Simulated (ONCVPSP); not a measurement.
# Which change was made? (Am, ONCV)

ONCVPSP 4.0.1 input, shortened (lines: element, Z, core and valence counts, functional; n l f; lmax; l rc ep ncon nbas qcut; lloc lpopt rc5 dvloc0; l nproj debl; icmod fcfact rcfact), PBE, scalar-relativistic:

```
  Am 95.00   14    5        4      upf
    1    0    2.00
    2    0    2.00
    2    1    6.00
    3    0    2.00
    3    1    6.00
    3    2   10.00
    4    0    2.00
    4    1    6.00
    4    2   10.00
    4    3   14.00
    5    0    2.00
    5    1    6.00
    5    2   10.00
    5    3    6.00
    6    0    2.00
    6    1    6.00
    6    2    1.00
    7    0    1.50
    7    1    0.50
    2
    0    2.05    0.00    5   10    5.20
    1    2.65    0.00    3    6    5.30
    2    3.95    0.00    4    9    4.30
    4    5    1.30    1.00
    0    2    2.70
    1    2    3.70
    2    3    0.50
    3    1.75    1.80
```

Cutoffs, loose and tight: the cutoffs (Ha) at which the residual kinetic energy of the hardest occupied pseudo-wave falls to 1 and 0.1 mHa per electron. They do not see the model core or the augmentation charge, which bear on the density cutoff. Test errors are all-electron minus pseudo excitation energies from the reference, over the configurations 6s2 6p6 6d1 7s2 7p0; 6s2 6p6 6d1 7s1 7p0; 6s2 6p6 6d1 7s0 7p0; 6s2 6p6 6d1 7s1 7p1; variants that change the core or the reference have their own tests.

The base gives: outcome: generated; cutoff, loose: 12 Ha; cutoff, tight: 32 Ha; bound ghosts: s; GHOST(+) flags above zero: p, d; largest test error (meV): -75.

(1) After one change the result is: outcome: generated; cutoff, loose: 9.4 Ha; cutoff, tight: 11 Ha; bound ghosts: s; GHOST(+) flags above zero: p, d; largest test error (meV): -82. Which change was it?
A. s: rc 1.44
B. s: rc 2.54
C. s: rc 2.98

Results:

(1) B. The others give: s: rc 1.44 → outcome: failed: ERROR pspot: first pseudo wave function has node, program will stop | s: rc 2.98 → outcome: generated; cutoff, loose: 7.1 Ha; cutoff, tight: 9.6 Ha; bound ghosts: s; GHOST(+) flags above zero: p, d; largest test error (meV): -86.

Timing: 4 timed runs behind this (1 unconverged or failed) lasted 0.54 to 12 s of wall time each, on one thread (processor not recorded).
